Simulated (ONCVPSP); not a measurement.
# Scattering properties, ONCV potential for Fr

- Element: Fr (Z = 87)
- Generator: ONCVPSP 4.0.1
- Type: optimised norm-conserving Vanderbilt (ONCV)
- Functional: PBE
- Relativity: scalar-relativistic
- Frozen core: [Xe] 4f14 5d10 6s2
- Valence charge: 7
- Reference configuration: 6p6 7s0.5 (charge +0.5)
- Partial waves: 7s: rc 3.60 bohr, ncon 4, nbas 7, qcut 1.9 1/bohr, 2 projectors, debl 3.9 Ha; 6p: rc 2.90 bohr, ncon 4, nbas 7, qcut 4.7 1/bohr, 2 projectors, debl 1.9 Ha; d scattering state at 0.33 Ha: rc 3.35 bohr, ncon 4, nbas 7, qcut 2.8 1/bohr, 2 projectors, debl 1 Ha
- Local potential: polynomial inside 1.85 bohr (lpopt 5, dvloc0 4 Ha)
- Core correction: Teter function, fcfact 5.25, rcfact 1.45

In the d channel the program set the typed energies aside and used 0.050, 1.050 Ha.

The phase is arctan(r·R′/R) of the radial function R(r), unwrapped; energies in Ha, scanned from -2 to 5 Ha. A pole is an energy at which the radial function vanishes at the test radius. The pseudo phase is shifted by a multiple of π to meet the all-electron one at the reference energy, and phase errors are pseudo minus all-electron; the curves can meet again beyond the range given. Levels narrower than the energy grid can be missing from the lists of poles.

Question: For each channel, where are the poles, and over which energies does the pseudopotential scatter like the atom?

Answer:

```csv
channel,radius (bohr),reference energy (Ha),"poles, all-electron","poles, pseudo",unbroken range about the reference energy with phases within 0.05 rad,phase error 1 Ha above the reference energy (rad)
s,3.66,-0.15,"-1.12, 0.81, 3.51","0.44, 1.31, 3.49, 4.49",-0.8 to 0.1,-2.662
p,2.95,-0.54,"-0.21, 2.96","-0.21, 2.92",below 3.9,-0.001
d,3.41,0.05,"0.50, 2.92","0.50, 2.80",below 3.3,+0.000
```

Phases in the p channel:

| E (Ha) | all-electron | pseudo |
| --- | --- | --- |
| -1.98 | 1.317 | 1.317 |
| -1.80 | 1.292 | 1.292 |
| -1.62 | 1.258 | 1.258 |
| -1.44 | 1.208 | 1.208 |
| -1.26 | 1.128 | 1.127 |
| -1.08 | 0.971 | 0.971 |
| -0.90 | 0.553 | 0.553 |
| -0.72 | -0.561 | -0.561 |
| -0.54 | -1.240 | -1.240 |
| -0.36 | -1.471 | -1.471 |
| -0.18 | -1.589 | -1.589 |
| 0.00 | -1.671 | -1.672 |
| 0.18 | -1.747 | -1.747 |
| 0.36 | -1.834 | -1.834 |
| 0.54 | -1.957 | -1.958 |
| 0.72 | -2.176 | -2.177 |
| 0.90 | -2.665 | -2.667 |
| 1.08 | -3.528 | -3.529 |
| 1.26 | -4.085 | -4.085 |
| 1.44 | -4.325 | -4.325 |
| 1.62 | -4.448 | -4.448 |
| 1.80 | -4.522 | -4.523 |
| 1.98 | -4.573 | -4.573 |
| 2.16 | -4.610 | -4.611 |
| 2.34 | -4.640 | -4.641 |
| 2.52 | -4.664 | -4.666 |
| 2.70 | -4.685 | -4.688 |
| 2.88 | -4.705 | -4.708 |
| 3.06 | -4.723 | -4.729 |
| 3.24 | -4.741 | -4.749 |
| 3.42 | -4.760 | -4.772 |
| 3.60 | -4.780 | -4.800 |
| 3.78 | -4.802 | -4.836 |
| 3.96 | -4.830 | -4.893 |
| 4.14 | -4.865 | -5.001 |
| 4.32 | -4.914 | -5.333 |
| 4.50 | -4.992 | -6.820 |
| 4.68 | -5.136 | -7.513 |
| 4.86 | -5.486 | -7.677 |

Run time: the ONCVPSP run behind this took 6.7 s of wall time on one thread (processor not recorded).
